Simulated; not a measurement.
Total energies of cyclo-(Cl2SnNMe)2 (C₂H₆Cl₄N₂Sn₂) from the program at PBE0-D4/def2-TZVP, gas phase (1 Eh = 27.2114 eV = 2625.5 kJ/mol). The reference geometry is relaxed at r2SCAN-D4/def2-SVP.

```json
{"state": "charge 0 singlet", "geometry": "reference", "energy (Eh)": "-2458.25281"}
{"state": "charge 1 doublet", "geometry": "reference", "energy (Eh)": "-2457.93756"}
{"state": "charge -1 doublet", "geometry": "reference", "energy (Eh)": "-2458.31728"}
{"state": "charge -1 doublet", "geometry": "relaxed at r2SCAN-D4/def2-SVP", "energy (Eh)": "-2458.33359"}
{"state": "free Sn atom (triplet)", "geometry": "–", "energy (Eh)": "-214.25870"}
{"state": "free Cl atom (doublet)", "geometry": "–", "energy (Eh)": "-459.99739"}
{"state": "free N atom (quartet)", "geometry": "–", "energy (Eh)": "-54.54382"}
{"state": "free C atom (triplet)", "geometry": "–", "energy (Eh)": "-37.80537"}
{"state": "free H atom (doublet)", "geometry": "–", "energy (Eh)": "-0.50104"}
```

In the def2 sets Sn takes a core potential; there is no spin–orbit coupling. Single mean-field runs in def2-TZVP are fitted with def2-universal-jkfit.

**Question.** Work out the vertical ionisation energy to the doublet.

**Answer.** E(charge 1 doublet) − E(charge 0 singlet) = -2457.93756 − (-2458.25281) = 0.31525 Eh = 8.58 eV. For comparison, −ε of the highest occupied level is 7.16 eV at this level, 1.42 eV less.

**Question.** Work out the vertical electron affinity, to the doublet.

**Answer.** E(charge 0 singlet) − E(charge -1 doublet) = -2458.25281 − (-2458.31728) = 0.06447 Eh = 1.75 eV. The basis lacks diffuse functions, which makes affinities too small.

**Question.** Give the fundamental gap IE − EA, the Mulliken electronegativity (IE + EA)/2 and the hardness (IE − EA)/2.

**Answer.** From the values in Eh: IE − EA = 0.31525 − 0.06447 = 0.25078 Eh = 6.82 eV; (IE + EA)/2 = 5.17 eV; (IE − EA)/2 = 3.41 eV. The HOMO–LUMO gap of the same run is 4.02 eV, 2.80 eV smaller than the fundamental gap.

**Question.** How much does the charge -1 doublet relax, and what is the adiabatic electron affinity?

**Answer.** Relaxation: -2458.31728 − (-2458.33359) = 0.01631 Eh = 0.44 eV. Adiabatic electron affinity: 0.08078 Eh = 2.20 eV, without zero-point energy. 

**Question.** What is the binding energy per atom against free atoms?

**Answer.** Atoms: 2 × (-214.25870) + 4 × (-459.99739) + 2 × (-54.54382) + 2 × (-37.80537) + 6 × (-0.50104) = -2456.21158 Eh. Binding: -2456.21158 − (-2458.25281) = 2.04123 Eh = 55.54 eV, or 3.47 eV for each of 16 atoms (no zero-point energy, no counterpoise term).

Cost: 4 timed runs behind this (PBE0-D4/def2-TZVP single point; inputs of 16 atoms) took 4.9 to 12 s of wall time each, on one NVIDIA H100 GPU, with 2 threads of AMD EPYC 7R13. Launch command: `dft run in.yaml --threads 2 --pin off --events-out ev --progress --plain --max-ram 32768MiB --backend cuda --devices 0, --max-vram 18GiB`. The hosts and some GPUs were shared, so the times are rough. The program was a development build.
